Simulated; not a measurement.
Molecular dynamics of C3H10BN

input.yaml

```yaml
crystal:
  periodic: [false, false, false]
  atoms:
    - { symbol: C, position_ang: [-1.905536, 0.177353, 0.732355] }
    - { symbol: B, position_ang: [-0.369851, 0.245663, 1.009118] }
    - { symbol: C, position_ang: [0.692742, 0.327569, -0.151651] }
    - { symbol: C, position_ang: [1.524201, -0.983113, -0.101044] }
    - { symbol: "N", position_ang: [0.102443, 0.450342, -1.489011] }
    - { symbol: H, position_ang: [-2.278682, 1.2145, 0.62555] }
    - { symbol: H, position_ang: [-2.116919, -0.321373, -0.223489] }
    - { symbol: H, position_ang: [-2.492198, -0.277217, 1.538696] }
    - { symbol: H, position_ang: [0.064361, 0.234011, 2.133803] }
    - { symbol: H, position_ang: [1.402906, 1.153567, 0.092777] }
    - { symbol: H, position_ang: [2.285545, -0.973969, -0.893902] }
    - { symbol: H, position_ang: [0.875581, -1.849931, -0.274841] }
    - { symbol: H, position_ang: [2.035077, -1.095897, 0.86208] }
    - { symbol: H, position_ang: [0.773846, 0.487603, -2.249946] }
    - { symbol: H, position_ang: [-0.615418, 1.160192, -1.581096] }
basis:
  gaussian: { orbitals: "6-31G" }
hamiltonian:
  xc: r2scan
md:
  timestep: 3.0
  n_steps: 40
  ensemble: nve
  temperature: 1000.0
  initial_velocities: maxwell_boltzmann
  seed: 823618
scf:
  lower_state_search: "off"
```

Launched with:

```bash
$ dft run input.yaml --threads 2 --pin off --max-ram 3072MiB --backend cpu --events-out ev --progress --plain --runs-dir out
```

It starts from a relaxed structure.

Output, in part (step lines, the closing report, with atoms numbered from 0):

```
md step     0: t =     0.00 fs  T =  1000.0 K  F+E_penalty+E_count = -5435.08212259 eV  E_kin = 1.680380 eV  conserved = -5433.40174261 eV  (16 SCF iters)
md step     1: t =     3.00 fs  T =  1090.0 K  F+E_penalty+E_count = -5433.10913823 eV  E_kin = 1.831656 eV  conserved = -5431.27748217 eV  (23 SCF iters)
md step     2: t =     6.00 fs  T =  2444.9 K  F+E_penalty+E_count = -5429.89269284 eV  E_kin = 4.108390 eV  conserved = -5425.78430330 eV  (25 SCF iters)
md step     3: t =     9.00 fs  T =  1822.7 K  F+E_penalty+E_count = -5427.46490380 eV  E_kin = 3.062845 eV  conserved = -5424.40205900 eV  (26 SCF iters)
md step     4: t =    12.00 fs  T =  2951.6 K  F+E_penalty+E_count = -5424.89846796 eV  E_kin = 4.959805 eV  conserved = -5419.93866295 eV  (27 SCF iters)
md step     5: t =    15.00 fs  T =  2812.2 K  F+E_penalty+E_count = -5420.95452215 eV  E_kin = 4.725519 eV  conserved = -5416.22900327 eV  (28 SCF iters)
md step     6: t =    18.00 fs  T =  3440.5 K  F+E_penalty+E_count = -5416.55208556 eV  E_kin = 5.781420 eV  conserved = -5410.77066580 eV  (31 SCF iters)
md step     7: t =    21.00 fs  T =  2608.6 K  F+E_penalty+E_count = -5415.45333602 eV  E_kin = 4.383411 eV  conserved = -5411.06992454 eV  (44 SCF iters)
md step     8: t =    24.00 fs  T =  3930.0 K  F+E_penalty+E_count = -5417.92558499 eV  E_kin = 6.603961 eV  conserved = -5411.32162370 eV  (60 SCF iters)
md step     9: t =    27.00 fs  T = 65496.1 K  F+E_penalty+E_count = -5402.55086686 eV  E_kin = 110.058395 eV  conserved = -5292.49247186 eV  (41 SCF iters)
md step    10: t =    30.00 fs  T = 330832.5 K  F+E_penalty+E_count = -5399.38054749 eV  E_kin = 555.924310 eV  conserved = -4843.45623713 eV  (223 SCF iters)
md step    11: t =    33.00 fs  T = 467367.0 K  F+E_penalty+E_count = -5402.67355903 eV  E_kin = 785.354172 eV  conserved = -4617.31938664 eV  (307 SCF iters)
md step    12: t =    36.00 fs  T = 464846.7 K  F+E_penalty+E_count = -5397.79781312 eV  E_kin = 781.119026 eV  conserved = -4616.67878754 eV  (175 SCF iters)
md step    13: t =    39.00 fs  T = 464817.8 K  F+E_penalty+E_count = -5398.37534666 eV  E_kin = 781.070576 eV  conserved = -4617.30477024 eV  (62 SCF iters)
md step    14: t =    42.00 fs  T = 464966.1 K  F+E_penalty+E_count = -5398.23958839 eV  E_kin = 781.319732 eV  conserved = -4616.91985658 eV  (149 SCF iters)
md step    15: t =    45.00 fs  T = 463419.3 K  F+E_penalty+E_count = -5394.22728212 eV  E_kin = 778.720567 eV  conserved = -4615.50671467 eV  (1200 SCF iters)
md step    16: t =    48.00 fs  T = 462188.8 K  F+E_penalty+E_count = -5392.31561372 eV  E_kin = 776.652734 eV  conserved = -4615.66288018 eV  (120 SCF iters)
md step    17: t =    51.00 fs  T = 461397.2 K  F+E_penalty+E_count = -5390.96593813 eV  E_kin = 775.322607 eV  conserved = -4615.64333087 eV  (492 SCF iters)
md step    18: t =    54.00 fs  T = 461208.2 K  F+E_penalty+E_count = -5390.90398642 eV  E_kin = 775.005109 eV  conserved = -4615.89887757 eV  (1007 SCF iters)
md step    19: t =    57.00 fs  T = 460387.4 K  F+E_penalty+E_count = -5388.75786972 eV  E_kin = 773.625717 eV  conserved = -4615.13215314 eV  (420 SCF iters)
md step    20: t =    60.00 fs  T = 460350.1 K  F+E_penalty+E_count = -5388.68170660 eV  E_kin = 773.563141 eV  conserved = -4615.11856559 eV  (2313 SCF iters)
md step    21: t =    63.00 fs  T = 460795.6 K  F+E_penalty+E_count = -5389.57003668 eV  E_kin = 774.311772 eV  conserved = -4615.25826433 eV  (264 SCF iters)
md step    22: t =    66.00 fs  T = 461310.6 K  F+E_penalty+E_count = -5390.37723265 eV  E_kin = 775.177072 eV  conserved = -4615.20016031 eV  (3115 SCF iters)
md step    23: t =    69.00 fs  T = 461037.6 K  F+E_penalty+E_count = -5390.14529353 eV  E_kin = 774.718439 eV  conserved = -4615.42685489 eV  (507 SCF iters)
md step    24: t =    72.00 fs  T = 461509.0 K  F+E_penalty+E_count = -5389.63443571 eV  E_kin = 775.510501 eV  conserved = -4614.12393433 eV  (514 SCF iters)
md step    25: t =    75.00 fs  T = 462825.9 K  F+E_penalty+E_count = -5390.66157800 eV  E_kin = 777.723301 eV  conserved = -4612.93827726 eV  (392 SCF iters)
md step    26: t =    78.00 fs  T = 464380.8 K  F+E_penalty+E_count = -5394.83649845 eV  E_kin = 780.336181 eV  conserved = -4614.50031724 eV  (209 SCF iters)
md step    27: t =    81.00 fs  T = 465007.8 K  F+E_penalty+E_count = -5392.95149406 eV  E_kin = 781.389782 eV  conserved = -4611.56171171 eV  (357 SCF iters)
md step    28: t =    84.00 fs  T = 467567.1 K  F+E_penalty+E_count = -5389.28820823 eV  E_kin = 785.690321 eV  conserved = -4603.59788732 eV  (88 SCF iters)
md step    29: t =    87.00 fs  T = 466809.0 K  F+E_penalty+E_count = -5388.41088783 eV  E_kin = 784.416474 eV  conserved = -4603.99441365 eV  (95 SCF iters)
md step    30: t =    90.00 fs  T = 467358.9 K  F+E_penalty+E_count = -5389.62767470 eV  E_kin = 785.340575 eV  conserved = -4604.28710019 eV  (198 SCF iters)
md step    31: t =    93.00 fs  T = 468572.4 K  F+E_penalty+E_count = -5390.41241023 eV  E_kin = 787.379608 eV  conserved = -4603.03280245 eV  (1069 SCF iters)
md step    32: t =    96.00 fs  T = 469413.0 K  F+E_penalty+E_count = -5388.51641454 eV  E_kin = 788.792192 eV  conserved = -4599.72422215 eV  (126 SCF iters)
md step    33: t =    99.00 fs  T = 468214.0 K  F+E_penalty+E_count = -5386.56491546 eV  E_kin = 786.777480 eV  conserved = -4599.78743594 eV  (87 SCF iters)
md step    34: t =   102.00 fs  T = 468822.3 K  F+E_penalty+E_count = -5387.86393452 eV  E_kin = 787.799674 eV  conserved = -4600.06426070 eV  (73 SCF iters)
md step    35: t =   105.00 fs  T = 468426.0 K  F+E_penalty+E_count = -5387.38152575 eV  E_kin = 787.133704 eV  conserved = -4600.24782194 eV  (115 SCF iters)
md step    36: t =   108.00 fs  T = 466040.5 K  F+E_penalty+E_count = -5382.46935985 eV  E_kin = 783.125113 eV  conserved = -4599.34424705 eV  (196 SCF iters)
md step    37: t =   111.00 fs  T = 464471.4 K  F+E_penalty+E_count = -5379.86989433 eV  E_kin = 780.488418 eV  conserved = -4599.38147634 eV  (249 SCF iters)
md step    38: t =   114.00 fs  T = 463906.5 K  F+E_penalty+E_count = -5378.97551457 eV  E_kin = 779.539116 eV  conserved = -4599.43639819 eV  (595 SCF iters)
md step    39: t =   117.00 fs  T = 463800.5 K  F+E_penalty+E_count = -5379.00345053 eV  E_kin = 779.361072 eV  conserved = -4599.64237891 eV  (266 SCF iters)
md step    40: t =   120.00 fs  T = 463872.7 K  F+E_penalty+E_count = -5379.13468186 eV  E_kin = 779.482352 eV  conserved = -4599.65233015 eV  (126 SCF iters)
Total energy: -5379.13471643 eV, -197.6795547203 hartree
Atom 0 at    -3.010286     1.716699     7.912367 Å, force     0.331744     1.299417     1.753919 eV/Å
Atom 1 at    -2.513745     3.280994    10.127849 Å, force     1.274045    -1.972798    -0.837781 eV/Å
Atom 2 at     0.363052     0.483427    -1.674858 Å, force     2.602748    -1.920179     5.543383 eV/Å
Atom 3 at    12.838217    16.127437    -1.984305 Å, force    -0.000444    -0.000064    -0.000324 eV/Å
Atom 4 at     0.927270     0.033466    -0.669771 Å, force    -0.873090     0.256522    -4.096452 eV/Å
Atom 5 at     2.895281     1.216858     7.741518 Å, force    -0.008427     0.002880     0.002541 eV/Å
Atom 6 at     8.822631   -60.962847  -193.252428 Å, force     0.000003    -0.000001    -0.000001 eV/Å
Atom 7 at    11.941514    -3.937996     7.480462 Å, force     0.000074     0.000054     0.000169 eV/Å
Atom 8 at    -1.420668     2.904407    10.848071 Å, force    -1.596750     0.670255    -0.918047 eV/Å
Atom 9 at    -0.291897     1.255397    -1.391147 Å, force    -1.730263     1.663799    -1.447718 eV/Å
Atom 10 at     8.924313    -0.191239   -15.256390 Å, force    -0.000026     0.000099     0.000009 eV/Å
Atom 11 at  -156.322244  -222.921050    38.818879 Å, force    -0.000002     0.000001     0.000001 eV/Å
Atom 12 at     7.887799     6.749740    -2.883449 Å, force     0.261659    -0.965866     0.700304 eV/Å
Atom 13 at     8.483657     4.550992    -1.289699 Å, force    -0.261774     0.966152    -0.700285 eV/Å
Atom 14 at     2.821801    20.225305    -4.925700 Å, force     0.000502    -0.000273     0.000284 eV/Å
Dipole moment:     5.065006    12.286860     7.420458 e Å
```

All steps were run. The conserved energy changed by up to 56000 meV per atom, so the integration failed: the time step of 3 fs is too long for the fastest motions that this run met, and the later frames carry no physical meaning.

Parted: C1–B2 1.56 → 2.76 Å, C1–H6 1.11 → 5.93 Å, C1–H7 1.10 → 211.04 Å, C1–H8 1.10 → 15.99 Å, B2–C3 1.58 → 12.47 Å, C3–C4 1.55 → 20.01 Å. It ends as BH + C + C + H + H + H + H + H + H + H + H + HCN (or HNC). Pairs count as bonded within 1.25 times the sum of covalent radii (0.12 Å more for H–H).

Last frame:

```xyz
15
Properties=species:S:1:pos:R:3
C -3.010 1.717 7.912
B -2.514 3.281 10.128
C 0.363 0.483 -1.675
C 12.838 16.127 -1.984
N 0.927 0.034 -0.670
H 2.895 1.217 7.742
H 8.823 -60.963 -193.252
H 11.941 -3.938 7.481
H -1.421 2.904 10.848
H -0.292 1.255 -1.391
H 8.924 -0.191 -15.256
H -156.322 -222.921 38.819
H 7.888 6.750 -2.883
H 8.484 4.551 -1.290
H 2.822 20.225 -4.926
```

Run time: 22 min on 2 threads of Arm Neoverse N1, on a shared host, peak memory 0.14 GiB.
